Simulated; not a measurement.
Calculated with an electronic-structure code (gas phase, PBE0-D4/def2-TZVP geometries, no zero-point term in ΔE). CCSD(T)/CBS adds triple-zeta CCSD(T) − MP2 to the extrapolated MP2 energy (def2 sets, frozen cores). Functionals use def2-TZVPP. Each species was taken in one conformer, which may not be the lowest.

Consider the isomerisation: `BCCO` → `CCBO`.

`BCCO`:

Z-matrix (Å, degrees):
```
C
C 1 1.515
B 1 1.550 2 117.8
H 1 1.099 2 111.5 3 -130.0
H 1 1.107 2 108.9 3 116.3
O 2 1.413 1 113.7 3 -169.3
H 2 1.092 1 109.9 3 -51.2
H 2 1.099 1 109.9 3 66.1
H 3 1.199 1 121.5 2 13.5
H 3 1.197 1 120.0 2 -169.4
H 6 0.961 2 108.3 1 -59.4
```

`CCBO`:

Z-matrix (Å, degrees):
```
C
C 1 1.528
H 1 1.093 2 111.4
H 1 1.092 2 111.9 3 120.3
H 1 1.093 2 111.0 3 -119.3
B 2 1.569 1 114.3 3 64.5
H 2 1.098 1 110.4 3 -62.4
H 2 1.101 1 108.7 3 -177.6
O 6 1.355 2 123.5 1 -141.1
H 6 1.202 2 121.4 1 40.3
H 9 0.962 6 113.1 2 1.8
```

```json
{"species": "`BCCO`", "PBE0 energy (Eh)": "-180.31689"}
{"species": "`CCBO`", "PBE0 energy (Eh)": "-180.40269"}
```

**Question.** Work out ΔE.

**Answer.** ΔE = (-180.40269) − (-180.31689) = -0.08580 Eh = -225.3 kJ/mol. CCSD(T)/CBS gives -227.0 kJ/mol.

Largest T1 diagnostic among the species: 0.011.

Leaving LDA and LC-ωPBE aside and taking each functional with its dispersion term where it has one, the values, not all of them listed here, spread over 9.4 kJ/mol, from B97M-V to ωB97X-V. LDA lies −5.1 kJ/mol from PBE without D4. In def2-TZVPP, CCSD(T) changes the Hartree–Fock value by −8.7 kJ/mol (the triples alone add −1.2 kJ/mol) and MP2 changes it by −14.0 kJ/mol. At CCSD(T), def2-SVP lies −12.7 kJ/mol from the extrapolated value and def2-TZVPP −0.2 kJ/mol.

Wall times of runs on species here (11 atoms): LC-wPBE/def2-TZVPP single point, 1.6 s; PBE0-D4/def2-TZVPP single point (2 runs), 1.6 to 5.5 s each; B97M-V/def2-TZVPP single point (2 runs), 4 to 15 s each; wB97X-V/def2-TZVPP single point (2 runs), 4.2 to 15 s each; CCSD(T)/def2-TZVPP single point (2 runs), 72 s to 2 min each; PBE0-D4/def2-TZVP vibrational analysis (2 runs), 74 s to 4 min each. They ran on 2 threads of Intel Xeon 6975P-C (where recorded). Some hosts were shared, and the program was a development build.
